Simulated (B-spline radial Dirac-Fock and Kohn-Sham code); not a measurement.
# Form factor and incoherent scattering function of Cf⁴⁷⁺

System: californium as Cf⁴⁷⁺, [Kr] 4d10 4f5.

Input of the calculation (task.json; shells as n, l, electrons):

```json
{"items": [{
  "Z": 98,
  "q": 47,
  "cfg": [[1, 0, 2], [2, 0, 2], [2, 1, 6], [3, 0, 2], [3, 1, 6], [3, 2, 10], [4, 0, 2], [4, 1, 6], [4, 2, 10], [4, 3, 5]],
  "A": 251,
  "rrms": 5.8435,
  "do": ["scatter"],
  "s": [0.0, 0.05, 0.1, 0.15, 0.2, 0.25, 0.3, 0.35, 0.4, 0.45, 0.5, 0.6, 0.7, 0.8, 0.9, 1.0, 1.1, 1.2, 1.4, 1.6, 1.8, 2.0, 2.5, 3.0, 3.5, 4.0, 5.0, 6.0],
  "pz": [0, 0.1, 0.14, 0.19, 0.27, 0.38, 0.52, 0.73, 1.0, 1.4, 2.0, 2.7, 3.8, 5.3, 7.4, 10.0, 14.0, 20.0, 28.0, 39.0, 54.0],
  "hv_scatter": [1000, 5000, 8047.8, 10000, 20000, 50000, 100000, 1000000]
}]}
```

Command: `python xray_run.py task.json out`

The computed values come from a radial B-spline solver: relativistic Hartree-Fock (Dirac-Fock) wave functions, averaged over the configuration. f₀ is the Fourier transform of the spherical electron density, S the Waller-Hartree incoherent function, and s = sin θ/λ.

| s (Å⁻¹) | f₀ | S |
| --- | --- | --- |
| 0 | 51.000 | 0.000 |
| 0.05 | 50.952 | 0.036 |
| 0.1 | 50.808 | 0.145 |
| 0.15 | 50.569 | 0.324 |
| 0.2 | 50.238 | 0.572 |
| 0.25 | 49.817 | 0.886 |
| 0.3 | 49.309 | 1.262 |
| 0.35 | 48.719 | 1.696 |
| 0.4 | 48.052 | 2.183 |
| 0.45 | 47.312 | 2.717 |
| 0.5 | 46.506 | 3.294 |
| 0.6 | 44.719 | 4.552 |
| 0.7 | 42.744 | 5.912 |
| 0.8 | 40.634 | 7.333 |
| 0.9 | 38.445 | 8.779 |
| 1 | 36.228 | 10.221 |
| 1.1 | 34.030 | 11.638 |
| 1.2 | 31.891 | 13.014 |
| 1.4 | 27.919 | 15.620 |
| 1.6 | 24.491 | 18.023 |
| 1.8 | 21.669 | 20.243 |
| 2 | 19.426 | 22.305 |
| 2.5 | 15.740 | 26.837 |
| 3 | 13.503 | 30.503 |
| 3.5 | 11.679 | 33.383 |
| 4 | 9.980 | 35.659 |
| 5 | 7.243 | 39.067 |
| 6 | 5.663 | 41.553 |

f₀ starts at the number of electrons, 51, and has fallen to half at s ≈ 1.54 Å⁻¹. The sum of ⟨r²⟩ over the electrons is 2.614 bohr².
